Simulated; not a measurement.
Species: CH3FGe, charge 0, singlet. It is a germylene, with a singlet ground state. CH3FGe (SMILES [Ge]([F])[CH3]).
B3LYP-D3(BJ)/def2-TZVP minimum from the program:
```xyz
6

Ge    -0.0875    -0.0549     0.4666
F     -0.2123    -1.2961    -0.8033
C      0.4878     1.4049    -0.7711
H      0.6539     2.3514    -0.2547
H     -0.2769     1.5403    -1.5419
H      1.4087     1.1002    -1.2774
```
Charge 0, spin multiplicity 1.

Hartree-Fock and MP2 correlation energies in hartree. Open shells are spin-unrestricted; no spin-orbit coupling. Cores are frozen in correlated methods (noble-gas shells, and filled d and f shells in the p block). No relativity. The restricted determinant of CH3FGe ([CH3][Ge][F], singlet) is unstable towards broken spin symmetry in at least one set run.

```csv
basis,X,E(HF),"E(corr, MP2)"
cc-pVTZ,3,-2214.53321,-0.52909
cc-pVQZ,4,-2214.54920,-0.57132
cc-pV5Z,5,-2214.55266,withheld
```

Problem. Fit E(corr) = E∞ + A/X³ to X = 3 and 4, predict X = 5, and compare with the run.

Solution. A = (-0.52909 - (-0.57132))/(1/27 - 1/64) = 1.9723; E∞ = -0.57132 - A/64 = -0.60214; at X = 5, E∞ + A/125 = -0.58636. The run gave -0.58901, 2.65 mEh below the prediction. The same form on X = 4 and 5 gives E∞ = -0.60757, 5.43 mEh below the first estimate.
